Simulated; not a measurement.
`BBC(F)C=C` + `N=C[SiH2]O` → `BB[SiH](O)C=N` + `C=CCF`  (formal exchange of groups at a B–C bond)

Computed with an electronic-structure code on PBE0-D4/def2-TZVP structures; ΔE is electronic, products minus reactants. CCSD(T)/CBS adds triple-zeta CCSD(T) − MP2 to the extrapolated MP2 energy (def2 sets, frozen cores). This one scheme is used for every species. Functionals use def2-TZVPP. One conformer a species, not always the lowest.

`BBC(F)C=C`:

Cartesian coordinates in Å:
```
B -1.507 0.294 1.581
B -0.784 -0.566 0.380
C -0.486 -0.004 -1.053
F -1.260 1.083 -1.445
C 0.885 0.469 -0.665
C 1.932 -0.319 -0.433
H -0.930 1.068 2.291
H -2.676 0.142 1.807
H -0.406 -1.689 0.568
H -0.472 -0.717 -1.878
H 0.942 1.537 -0.472
H 2.872 0.092 -0.087
H 1.889 -1.390 -0.594
```

`N=C[SiH2]O`:

Z-matrix (Å, degrees):
```
Si
C 1 1.893
O 1 1.636 2 104.4
H 1 1.487 2 109.9 3 -120.4
H 1 1.487 2 109.9 3 120.4
N 2 1.271 1 114.1 3 0.0
H 2 1.099 1 123.7 3 -180.0
H 3 0.969 1 109.7 2 -0.0
H 6 1.021 2 113.0 1 180.0
```

`BB[SiH](O)C=N`:

Z-matrix (Å, degrees):
```
Si
B 1 2.013
C 1 1.898 2 111.7
O 1 1.643 2 115.4 3 -118.1
H 1 1.496 2 106.2 3 117.5
B 2 1.610 1 119.0 3 128.2
H 2 1.200 1 114.9 3 -52.8
N 3 1.271 1 114.5 2 -123.6
H 3 1.099 1 123.1 2 56.5
H 4 0.969 1 109.8 2 125.0
H 6 1.200 2 122.5 1 86.7
H 6 1.201 2 121.2 1 -89.4
H 8 1.021 3 113.1 1 -179.5
```

`C=CCF`:

Z-matrix (Å, degrees):
```
C
C 1 1.487
F 1 1.377 2 112.0
H 1 1.097 2 110.6 3 120.4
H 1 1.097 2 110.6 3 -120.4
C 2 1.323 1 124.9 3 -0.0
H 2 1.088 1 114.5 3 -180.0
H 6 1.083 2 121.1 1 180.0
H 6 1.083 2 121.1 1 -0.0
```

```
             level  ΔE (kcal/mol)
         r2SCAN-D4           -0.7
           PBE0-D4           -0.9
    MP2/def2-TZVPP            2.6
CCSD(T)/def2-TZVPP            0.7
     HF/def2-QZVPP           -0.3
SCS-MP2/def2-QZVPP            2.0
     MP2/CBS(def2)            2.4
    CCSD/CBS(def2)            0.2
```

What does CCSD(T)/CBS give? (An estimate is asked.)

The calculation gave: +0.5 kcal/mol. The listed levels differ from it by -1.2, -1.4, 2.1, 0.2, -0.8, 1.5, 1.9, -0.3 kcal/mol.

Largest T1 diagnostic among the species: 0.014.

From PBE to PBE0 (25 % exact exchange), in def2-TZVPP and without D4, ΔE moves by +0.8 kcal/mol. In def2-TZVPP, CCSD(T) changes the Hartree–Fock value by +1.0 kcal/mol (the triples alone add +0.4 kcal/mol) and MP2 changes it by +2.9 kcal/mol.

CCSD(T)/CBS has its own doubt, a few kJ/mol and more with outer-core shells, so smaller differences from it don't rank the levels.

Wall times of runs on species here (9 to 13 atoms): PBE0-D4/def2-TZVPP single point (4 runs), 1.4 to 3.9 s each on 2 to 4 threads; r2SCAN-D4/def2-TZVPP single point (4 runs), 1.9 to 6 s each on 2 to 4 threads; CCSD(T)/def2-QZVPP single point, 7 s on one NVIDIA H100 GPU, with 2 threads; PBE0-D4/def2-TZVP relaxation (4 runs), 18 to 77 s each on 2 to 4 threads; CCSD(T)/def2-TZVPP single point (4 runs), 2.1 s to 16 min each on 2 to 4 threads, plus one NVIDIA H100 GPU for one of the runs; PBE0-D4/def2-TZVP vibrational analysis (2 runs), 89 s to 2 min each on 2 threads. They ran on various AMD EPYC and Arm Neoverse processors. The hosts and some GPUs were shared with other jobs. The program was a development build.
